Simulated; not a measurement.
All-electron atom: Ac LXIII in [Ar] 3d9.

Calculated with a radial shooting solver on a logarithmic mesh with Libxc functionals: scalar-relativistic Kohn-Sham, LB94 model potential, spin-polarised, spherical densities, finite nucleus; open shells are filled with parallel spins first (spin-orbit coupling, left out, can overturn this in heavy ions); Fermi nuclear charge, rms radius 5.6697 fm.

Energy parts (eV):
kinetic: 715238.65
electron-nucleus: -1401931.74
Hartree: 89478.30
(The LB94 potential has no energy functional, so no total or exchange-correlation energy is given.)

Orbitals (lengths in bohr, moments of r in powers of bohr):
| orbital | occ. | eigenvalue (eV) | <r> |
|---|---|---|---|
| 1s down | 1 | -111351.2 | 0.01431 |
| 1s up | 1 | -111351.0 | 0.01431 |
| 2s up | 1 | -23774.91 | 0.05995 |
| 2s down | 1 | -23774.32 | 0.05994 |
| 2p up | 3 | -20620.68 | 0.05531 |
| 2p down | 3 | -20620.30 | 0.05531 |
| 3s up | 1 | -8647.101 | 0.1517 |
| 3s down | 1 | -8641.272 | 0.1518 |
| 3p up | 3 | -7752.513 | 0.1539 |
| 3p down | 3 | -7746.817 | 0.1540 |
| 3d up | 5 | -6982.760 | 0.1386 |
| 3d down | 4 | -6976.939 | 0.1386 |

The highest occupied level is 3d down at -6976.9 eV. The electron density at the nucleus is 5.275e+06 e/bohr^3 (large components only). For comparison, the ionisation energy in NIST's Atomic Spectra Database is 6923 eV (theoretical). In exact Kohn-Sham theory the highest level is minus the ionisation energy, but local and semilocal functionals leave it too shallow, through self-interaction and a potential that decays too fast; potentials with the right tail come closer. The spin density at the nucleus is -11.24 e/bohr^3 (1s 7.91, 2s -76.07, 3s 56.91). Summed over all electrons, <r^2> = 0.4495 bohr^2, which gives a Langevin (diamagnetic) susceptibility term of -0.356 x 10^-6 cm^3/mol. The density falls to 0.001 e/bohr^3 at r = 0.52 bohr. Spin moment in Bohr magnetons: 1.

Time and hardware: the calculation behind this needed 0.14 s of wall time on one thread (processor not recorded).
